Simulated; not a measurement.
The numbers below are computed, except where a source is named.
Task: Code: a radial shooting solver on a logarithmic mesh with Libxc functionals. Model: scalar-relativistic Kohn-Sham, PBE, spin-polarised, spherical densities, finite nucleus; open shells are filled with parallel spins first (spin-orbit coupling, left out, can overturn this in heavy ions); Fermi nuclear charge, rms radius of each element as measured or else 0.836 A^(1/3) + 0.57 fm. Each species is in its NIST ground configuration. Rank Ir+, Pb+, Bi+, Hf+, W+, Hg+, Rn+, Pt+, Tl+, Po+, Os+, At+, Au+, Re+, Ta+ by mean radius of the outermost orbital (bohr), largest first.

Result: Hf+ 3.14, Ta+ 3.01, Pb+ 3.00, W+ 2.90, Re+ 2.80, Bi+ 2.78, Os+ 2.73, Ir+ 2.67, Po+ 2.60, Hg+ 2.51, At+ 2.49, Tl+ 2.39, Rn+ 2.35, Pt+ 1.65, Au+ 1.58.

Time and hardware: 30 timed runs behind this took 0.22 to 0.34 s of wall time each (median 0.27 s), on one thread (processor not recorded).
